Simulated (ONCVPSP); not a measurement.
Building the ONCV potential for curium (LDA (Perdew-Wang 92), scalar-relativistic).

Cm (Z = 96), optimised norm-conserving Vanderbilt (ONCV), made with ONCVPSP 4.0.1 (LDA (Perdew-Wang 92), scalar-relativistic). Core [Xe] 4f14 5d10, reference 5f7 6s2 6p6 6d1 7s1 7p1. Waves: 6s+7s: rc 2.20 bohr, ncon 3, nbas 7, qcut 4.5 1/bohr, 2 projectors; 6p+7p: rc 2.30 bohr, ncon 4, nbas 8, qcut 6 1/bohr, 2 projectors; 6d: rc 3.00 bohr, ncon 4, nbas 8, qcut 5.4 1/bohr, 3 projectors, debl 2 Ha; 5f: rc 1.35 bohr, ncon 4, nbas 8, qcut 10.8 1/bohr, local. Local part: the f channel. Core correction: none.

- Cutoffs needed: 52 Ha and 62 Ha (the cutoffs (Ha) at which the residual kinetic energy of the hardest occupied pseudo-wave falls to 1 and 0.1 mHa per electron)
- Ghost test: ghosts flagged at negative energy: s at -162.6 eV, p at -42.0 eV; GHOST(+) flagged for d at 139.4 eV; a true bound ghost makes a file unfit for plane-wave use
- Configuration tests: 1 of 4 tests not solved or not reliable

Timing: the ONCVPSP run behind this took 4.7 s of wall time on one thread (processor not recorded).
